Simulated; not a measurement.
Input (B97M-V/def2-TZVPD):

Input:
```yaml
crystal:
  periodic: [false, false, false]
  atoms:
    - {symbol: In, position_ang: [-0.00000000, -0.00000000, -0.03780298]}
    - {symbol: H, position_ang: [0.00000000, 0.00000000, 1.85234582]}
basis:
  gaussian:
    orbitals: def2-TZVPD
hamiltonian:
  xc: {name: B97M-V}
total_charge: 1
magnetization: {spin_polarized: true, initial_magnetization: 1}
output: {forces: true}
```

End of the output:

```
integrals: 0.02 GiB planned
482 factors; their error is unknown
mean field: 0.25 GiB planned
mean field evaluation 1: about -5180.0744 eV, gradient 1.4e1 eV
mean field evaluation 2: about -5178.7342 eV, gradient 2.1e1 eV
mean field evaluation 4: about -5181.6148 eV, gradient 4.3e-1 eV
mean field evaluation 8: about -5181.6137 eV, gradient 9.2e-2 eV
mean field evaluation 16: about -5181.6138 eV, gradient 2.0e-5 eV
mean field -5181.61379908 eV, -190.4207948921 hartree, gradient 2.0e-5 eV, S^2 0.755961; 0 other end points of the search recorded, 0 dependent functions left out
the calculation of the forces begins
reference -5181.61384260 eV, -190.4207964915 hartree; 11, 10 occupied and 54, 55 virtual orbitals, 482 factors
Total energy: -5181.61384260 eV, -190.4207964915 hartree
Atom 0 at    -0.000000    -0.000000    -0.037803 Å, force    -0.000000    -0.000000     0.074971 eV/Å
Atom 1 at     0.000000     0.000000     1.852346 Å, force     0.000000     0.000000    -0.074971 eV/Å
Dipole moment:     0.000000     0.000000    -0.002603 e Å
```
